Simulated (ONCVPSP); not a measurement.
Building the ONCV potential for protactinium (PBE, scalar-relativistic).

The input file (ONCVPSP 4.0.1):

```
# ATOM AND REFERENCE CONFIGURATION
# atsym  z   nc   nv     iexc    psfile
  Pa 91.00   13    5        4      upf
#
#   n    l    f
    1    0    2.00
    2    0    2.00
    2    1    6.00
    3    0    2.00
    3    1    6.00
    3    2   10.00
    4    0    2.00
    4    1    6.00
    4    2   10.00
    4    3   14.00
    5    0    2.00
    5    1    6.00
    5    2   10.00
    5    3    1.00
    6    0    2.00
    6    1    6.00
    6    2    2.00
    7    0    2.00
#
# PSEUDOPOTENTIAL AND OPTIMIZATION
# lmax
    3
#
#   l,   rc,      ep,       ncon, nbas, qcut
    0    2.30    0.00    4    7    4.30
    1    2.50    0.00    3    6    4.40
    2    3.20    0.00    4    9    4.80
    3    1.80    0.00    5    9   10.40
#
# LOCAL POTENTIAL
# lloc, lpopt,  rc(5),   dvloc0
    4    2    1.75    3.00
#
# VANDERBILT-KLEINMAN-BYLANDER PROJECTORs
# l, nproj, debl
    0    2    2.10
    1    2    3.50
    2    2    2.50
    3    2    2.40
#
# MODEL CORE CHARGE
# icmod, fcfact, rcfact
    3    1.75    1.25
#
# LOG DERIVATIVE ANALYSIS
# epsh1, epsh2, depsh
   -3.00    5.00    0.02
#
# OUTPUT GRID
# rlmax, drl
    6.00    0.01
#
# TEST CONFIGURATIONS
# ncnf
    4
# nvcnf
#   n    l    f
    5
    5    3    2.00
    6    0    2.00
    6    1    6.00
    6    2    1.00
    7    0    2.00
#
    5
    5    3    2.00
    6    0    2.00
    6    1    6.00
    6    2    1.00
    7    0    1.00
#
    5
    5    3    2.00
    6    0    2.00
    6    1    6.00
    6    2    1.00
    7    0    0.00
#
    5
    5    3    2.00
    6    0    2.00
    6    1    5.00
    6    2    1.00
    7    0    2.00
#
```

Command:

```bash
oncvpsp.x < Pa.dat > Pa.out
```

Resulting log (shortened: citation, most of the input echo, consistency checks and plot data are left out):

```
ONCVPSP  (Optimized Norm-Conservinng Vanderbilt PSeudopotential)
scalar-relativistic version 4.0.1

#   n    l    f        energy (Ha)
    1    0    2.00    -4.1548346E+03
    2    0    2.00    -7.7371230E+02
    2    1    6.00    -6.4476487E+02
    3    0    2.00    -1.9471681E+02
    3    1    6.00    -1.5883935E+02
    3    2   10.00    -1.2729639E+02
    4    0    2.00    -4.9367680E+01
    4    1    6.00    -3.7648957E+01
    4    2   10.00    -2.5709166E+01
    4    3   14.00    -1.2989668E+01
    5    0    2.00    -1.0992955E+01
    5    1    6.00    -7.3973175E+00
    5    2   10.00    -3.5725892E+00
    5    3    1.00    -1.8846726E-01
    6    0    2.00    -1.7761408E+00
    6    1    6.00    -8.9594847E-01
    6    2    2.00    -1.1441683E-01
    7    0    2.00    -1.6557729E-01

Reference configufation results
  iterations    27
  all-electron total energy (Ha)   -2.72058747D+04

Begin loop to  construct optimized pseudo wave functions
and semi-local pseudopoentials for all angular momenta

Calculating optimized projector #   1

 for l=   0

    Fraction of norm inside rc  0.942488
    Optimizing pswf for qcut=   4.30 a_B^-1,  ecut=   9.23 Ha
    Residual kinetic energy error=  3.34D-04 Ha

    Energy error per electron        Cutoff
         Ha          eV             Ha
         0.01000     0.27211        6.19
         0.00100     0.02721        8.30
         0.00010     0.00272       18.80
         0.00001     0.00027       25.77

Calculating optimized projector #   2

 for l=   0

    Fraction of norm inside rc  0.072409
    Optimizing pswf for qcut=   4.30 a_B^-1,  ecut=   9.23 Ha
    Residual kinetic energy error=  3.19D-04 Ha

    Energy error per electron        Cutoff
         Ha          eV             Ha
         0.01000     0.27211        5.04
         0.00100     0.02721        8.08
         0.00010     0.00272       13.90
         0.00001     0.00027       28.38

   Wellstate for l =  1  n =  9
     eigenvalue =   2.6041
     asymptotic potential =   3.1041
     half-point radius =  4.6355

Calculating optimized projector #   1

 for l=   1

    Fraction of norm inside rc  0.868329
    Optimizing pswf for qcut=   4.40 a_B^-1,  ecut=   9.69 Ha
    Residual kinetic energy error=  2.45D-05 Ha

    Energy error per electron        Cutoff
         Ha          eV             Ha
         0.01000     0.27211        3.38
         0.00100     0.02721        4.47
         0.00010     0.00272        8.38
         0.00001     0.00027       18.36

Calculating optimized projector #   2

 for l=   1

    Fraction of norm inside rc  0.153208
    Optimizing pswf for qcut=   4.40 a_B^-1,  ecut=   9.69 Ha
    Residual kinetic energy error=  4.94D-04 Ha

    Energy error per electron        Cutoff
         Ha          eV             Ha
         0.01000     0.27211        6.07
         0.00100     0.02721        9.05
         0.00010     0.00272       22.90
         0.00001     0.00027       37.65

   Wellstate for l =  2  n =  9
     eigenvalue =   2.3856
     asymptotic potential =   2.8856
     half-point radius =  5.4708

Calculating optimized projector #   1

 for l=   2

    Fraction of norm inside rc  0.621466
    Optimizing pswf for qcut=   4.80 a_B^-1,  ecut=  11.54 Ha
    Residual kinetic energy error=  5.84D-09 Ha

    Energy error per electron        Cutoff
         Ha          eV             Ha
         0.01000     0.27211        3.44
         0.00100     0.02721        4.84
         0.00010     0.00272        6.03
         0.00001     0.00027        6.84

Calculating optimized projector #   2

 for l=   2

    Fraction of norm inside rc  0.219464
    Optimizing pswf for qcut=   4.80 a_B^-1,  ecut=  11.54 Ha
    Residual kinetic energy error=  1.19D-05 Ha

    Energy error per electron        Cutoff
         Ha          eV             Ha
         0.01000     0.27211        5.05
         0.00100     0.02721        6.00
         0.00010     0.00272        8.45
         0.00001     0.00027       12.23

   Wellstate for l =  3  n =  7
     eigenvalue =   2.2115
     asymptotic potential =   2.7115
     half-point radius =  3.7877

Calculating optimized projector #   1

 for l=   3

    Fraction of norm inside rc  0.743391
    Optimizing pswf for qcut=  10.40 a_B^-1,  ecut=  54.06 Ha
    Residual kinetic energy error=  5.84D-07 Ha

    Energy error per electron        Cutoff
         Ha          eV             Ha
         0.01000     0.27211       33.11
         0.00100     0.02721       40.04
         0.00010     0.00272       45.48
         0.00001     0.00027       49.50

Calculating optimized projector #   2

 for l=   3

    Fraction of norm inside rc  0.115402
    Optimizing pswf for qcut=  10.40 a_B^-1,  ecut=  54.06 Ha
    Residual kinetic energy error=  4.95D-06 Ha

    Energy error per electron        Cutoff
         Ha          eV             Ha
         0.01000     0.27211       33.56
         0.00100     0.02721       41.40
         0.00010     0.00272       47.48
         0.00001     0.00027       52.69

Construct Vanderbilt / Kleinmman-Bylander projectors

B matrix Hermiticity error, ll=   0
   1   2    1.6016E-04

  Orthonormal projector coefficients  2.0438E+00 -3.9822E-01

B matrix Hermiticity error, ll=   1
   1   2    3.2595E-04

  Orthonormal projector coefficients  3.3942E+00  9.7566E-01

B matrix Hermiticity error, ll=   2
   1   2    1.1241E-04

  Orthonormal projector coefficients  8.8455E-01  4.5282E-01

B matrix Hermiticity error, ll=   3
   1   2   -3.5105E-04

  Orthonormal projector coefficients -1.1846E+01 -3.3406E+00

Model core correction analysis
  based on d2Exc/dn_idn_j

d2excae - all-electron derivatives

   -1.584690D-02   -1.705193D-02   -1.353153D-02   -5.778574D-03
   -2.717226D-03
   -1.705163D-02   -2.419436D-02   -1.928872D-02   -5.598640D-03
   -1.581018D-03
   -1.353121D-02   -1.928868D-02   -2.081998D-02   -1.044305D-02
   -3.009025D-03
   -5.778330D-03   -5.598540D-03   -1.044298D-02   -1.591978D-02
   -1.424813D-02
   -2.716815D-03   -1.580848D-03   -3.008436D-03   -1.424596D-02
   -2.100253D-02

d2excps - pseudofunction derivatives with no core correction

   -3.658151D-02   -3.205772D-02   -2.263553D-02   -7.302425D-03
   -4.152475D-03
   -3.205901D-02   -3.440871D-02   -2.384375D-02   -6.923972D-03
   -2.768921D-03
   -2.263704D-02   -2.384466D-02   -2.238026D-02   -1.086516D-02
   -3.592983D-03
   -7.302467D-03   -6.924047D-03   -1.086507D-02   -1.586297D-02
   -1.435508D-02
   -4.152465D-03   -2.769171D-03   -3.592396D-03   -1.435291D-02
   -2.115207D-02

rms 2nd derivative error    6.958681E-03

rmatch, rhocmatch    1.2881    3.6585

Teter function model core charge with specified parameters

d2excps - pseudofunction derivatives with core correction

   -2.873093D-02   -2.659642D-02   -1.947866D-02   -6.898165D-03
   -3.630421D-03
   -2.659682D-02   -2.761654D-02   -2.124782D-02   -6.640850D-03
   -2.039377D-03
   -1.947909D-02   -2.124798D-02   -2.106257D-02   -1.074642D-02
   -3.340843D-03
   -6.898024D-03   -6.640836D-03   -1.074635D-02   -1.588267D-02
   -1.432712D-02
   -3.630128D-03   -2.039245D-03   -3.340243D-03   -1.432495D-02
   -2.106964D-02

rms 2nd derivative error    4.221799E-03

Pseudoatom total energy  -43.451644

Diagnostic tests using Vanderbilt-Kleinman-Bylander pseudopotentials
  1 or more projectors used as specified by nproj input data

   l    rcore       rmatch      e in        delta e   norm test  slope test

   0   2.3012240   2.3710941  -1.7761408   0.0000007   1.0001617   1.0001570
   0   2.3012240   2.3710941  -0.1655773   0.0000019   1.0000275   1.0000232

   1   2.5022496   2.5782233  -0.8959485   0.0000165   1.0001197   1.0001409
   1   2.5022496   2.5782233   2.6040515   0.0001309   1.0005371   1.0005371

   2   3.2169611   3.3146350  -0.1144168  -0.0000001   1.0000227   1.0000258
   2   3.2169611   3.3146350   2.3855832   0.0000065   1.0001213   1.0001213

   3   1.8007013   1.8553745  -0.1884673   0.0000022   1.0001557   1.0001514
   3   1.8007013   1.8553745   2.2115327   0.0000688   1.0002648   1.0002648

 Testing for bound ghosts
   n   l    E NL Schr. Eq   E Basis Diag.   E Cutoff

   1   0       -1.776140       -1.776119     35.99
   2   0       -0.165575       -0.146359     35.99

   2   1       -0.895932       -0.895900     24.89

   3   2       -0.114417       -0.113929     42.81

   4   3       -0.188465       -0.187128    152.26

 Testing for highly-localized positive-energy ghosts
       l    <radius>/rc     E Basis Diag.   E Cutoff

Test configuration 0

   n   l     f        eae           eps        diff
   1   0  2.0000-4154.83464120
   2   0  2.0000 -773.71230215
   2   1  6.0000 -644.76486599
   3   0  2.0000 -194.71681139
   3   1  6.0000 -158.83934747
   3   2 10.0000 -127.29639281
   4   0  2.0000  -49.36767952
   4   1  6.0000  -37.64895735
   4   2 10.0000  -25.70916640
   4   3 14.0000  -12.98966805
   5   0  2.0000  -10.99295475
   5   1  6.0000   -7.39731753
   5   2 10.0000   -3.57258924
   5   3  1.0000   -0.18846726   -0.18846509    2.17D-06
   6   0  2.0000   -1.77614082   -1.77614015    6.66D-07
   6   1  6.0000   -0.89594847   -0.89593197    1.65D-05
   6   2  2.0000   -0.11441683   -0.11441692   -8.69D-08
   7   0  2.0000   -0.16557729   -0.16557539    1.90D-06

    Total energies and differences
      AE_ref= -2.72058747D+04  AE_tst= -2.72058747D+04  dif=  0.00D+00
      PS_ref= -4.34516442D+01  PS_tst= -4.34516442D+01  dif= -5.90D-13
      PSP excitation error=  5.90D-13

Test configuration 1

   n   l     f        eae           eps        diff
   1   0  2.0000-4154.68530992
   2   0  2.0000 -773.55449101
   2   1  6.0000 -644.60780147
   3   0  2.0000 -194.54688727
   3   1  6.0000 -158.66947650
   3   2 10.0000 -127.12722405
   4   0  2.0000  -49.19985823
   4   1  6.0000  -37.48158467
   4   2 10.0000  -25.54185322
   4   3 14.0000  -12.82108057
   5   0  2.0000  -10.82828321
   5   1  6.0000   -7.23668636
   5   2 10.0000   -3.42168886
   5   3  2.0000   -0.08632579   -0.08753485   -1.21D-03
   6   0  2.0000   -1.67849623   -1.67334010    5.16D-03
   6   1  6.0000   -0.82314797   -0.82119939    1.95D-03
   6   2  1.0000   -0.08694001   -0.08806067   -1.12D-03
   7   0  2.0000   -0.15294154   -0.15246654    4.75D-04

    Total energies and differences
      AE_ref= -2.72058747D+04  AE_tst= -2.72059121D+04  dif= -3.74D-02
      PS_ref= -4.34516442D+01  PS_tst= -4.34873141D+01  dif= -3.57D-02
      PSP excitation error= -1.77D-03

Test configuration 2

   n   l     f        eae           eps        diff
   1   0  2.0000-4154.90484182
   2   0  2.0000 -773.77307623
   2   1  6.0000 -644.82640850
   3   0  2.0000 -194.76509858
   3   1  6.0000 -158.88768961
   3   2 10.0000 -127.34542134
   4   0  2.0000  -49.41815197
   4   1  6.0000  -37.69987797
   4   2 10.0000  -25.76012630
   4   3 14.0000  -13.03931303
   5   0  2.0000  -11.04646966
   5   1  6.0000   -7.45489924
   5   2 10.0000   -3.63992666
   5   3  2.0000   -0.30351934   -0.30509963   -1.58D-03
   6   0  2.0000   -1.89764800   -1.89284862    4.80D-03
   6   1  6.0000   -1.04214808   -1.04009214    2.06D-03
   6   2  1.0000   -0.28714305   -0.28831390   -1.17D-03
   7   0  1.0000   -0.33524932   -0.33468392    5.65D-04

    Total energies and differences
      AE_ref= -2.72058747D+04  AE_tst= -2.72056700D+04  dif=  2.05D-01
      PS_ref= -4.34516442D+01  PS_tst= -4.32455679D+01  dif=  2.06D-01
      PSP excitation error= -1.38D-03

Test configuration 3

   n   l     f        eae           eps        diff
   1   0  2.0000-4155.16060262
   2   0  2.0000 -774.02761036
   2   1  6.0000 -645.08096444
   3   0  2.0000 -195.01908054
   3   1  6.0000 -159.14167013
   3   2 10.0000 -127.59939485
   4   0  2.0000  -49.67216155
   4   1  6.0000  -37.95387320
   4   2 10.0000  -26.01408743
   4   3 14.0000  -13.29321723
   5   0  2.0000  -11.30010344
   5   1  6.0000   -7.70848227
   5   2 10.0000   -3.89339336
   5   3  2.0000   -0.55399868   -0.55602683   -2.03D-03
   6   0  2.0000   -2.15114601   -2.14680668    4.34D-03
   6   1  6.0000   -1.29344653   -1.29121023    2.24D-03
   6   2  1.0000   -0.51443198   -0.51553153   -1.10D-03

    Total energies and differences
      AE_ref= -2.72058747D+04  AE_tst= -2.72052355D+04  dif=  6.39D-01
      PS_ref= -4.34516442D+01  PS_tst= -4.28114202D+01  dif=  6.40D-01
      PSP excitation error= -9.73D-04

Test configuration 4

   n   l     f        eae           eps        diff
   1   0  2.0000-4155.06146282
   2   0  2.0000 -773.92503387
   2   1  6.0000 -644.97874006
   3   0  2.0000 -194.91367113
   3   1  6.0000 -159.03627954
   3   2 10.0000 -127.49405682
   4   0  2.0000  -49.56599627
   4   1  6.0000  -37.84765731
   4   2 10.0000  -25.90777102
   4   3 14.0000  -13.18668349
   5   0  2.0000  -11.19171504
   5   1  6.0000   -7.59999580
   5   2 10.0000   -3.78413902
   5   3  2.0000   -0.42576520   -0.42928733   -3.52D-03
   6   0  2.0000   -2.02321238   -2.02065753    2.55D-03
   6   1  5.0000   -1.14905527   -1.14935319   -2.98D-04
   6   2  1.0000   -0.35205937   -0.35378775   -1.73D-03
   7   0  2.0000   -0.37820310   -0.37762455    5.79D-04

    Total energies and differences
      AE_ref= -2.72058747D+04  AE_tst= -2.72049322D+04  dif=  9.43D-01
      PS_ref= -4.34516442D+01  PS_tst= -4.25070642D+01  dif=  9.45D-01
      PSP excitation error= -2.06D-03
```

The run took about 5.9 s on one core of a shared server CPU.
